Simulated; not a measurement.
The astatine anion At-, [Rn], held by a Watson sphere: a shell of charge +1 at radius R that stands for the Madelung well of a crystal (potential energy -1/R inside, -1/r outside, in hartree with lengths in bohr). All-electron calculation, scalar-relativistic Kohn-Sham, LDA (Slater exchange, Perdew-Wang correlation), spin-unpolarised, spherical densities, finite nucleus; Fermi nuclear charge, rms radius of each element as measured or else 0.836 A^(1/3) + 0.57 fm. Program: a radial shooting solver on a logarithmic mesh with Libxc functionals. Response by self-consistent Sternheimer equations with the Hartree and adiabatic LDA kernel, the relativistic mass of each level held fixed and spin-orbit coupling left out. The sphere does not respond.

| R (bohr) | e(5d) (eV) | e(6s) (eV) | e(6p) (eV) | <r> 6p (bohr) | sum of <r^2> (bohr^2) | X-ray form factor at sin(theta)/lambda = 0.3 1/angstrom | alpha (bohr^3) |
|---|---|---|---|---|---|---|---|
| 2.8 | -39.120 | -19.636 | -7.238 | 2.652 | 85.24 | 63.640 | 45.51 |
| 3.07 | -38.860 | -19.304 | -7.000 | 2.684 | 86.56 | 63.654 | 48.69 |
| 3.23 | -38.719 | -19.120 | -6.852 | 2.702 | 87.29 | 63.661 | 50.67 |
| 3.82 | -38.230 | -18.506 | -6.297 | 2.756 | 89.64 | 63.681 | 58.19 |
| 4.26 | -37.881 | -18.098 | -5.896 | 2.786 | 91.03 | 63.689 | 63.70 |
| 4.46 | -37.727 | -17.924 | -5.721 | 2.797 | 91.57 | 63.691 | 66.10 |
| 4.68 | -37.561 | -17.741 | -5.535 | 2.808 | 92.10 | 63.692 | 68.65 |
| 5.21 | -37.179 | -17.332 | -5.117 | 2.828 | 93.15 | 63.695 | 74.32 |
| 5.82 | -36.779 | -16.914 | -4.690 | 2.844 | 94.01 | 63.696 | 79.91 |

Run times: 9 timed runs behind this took 0.34 to 0.47 s of wall time each (median 0.36 s), on one thread (processor not recorded).
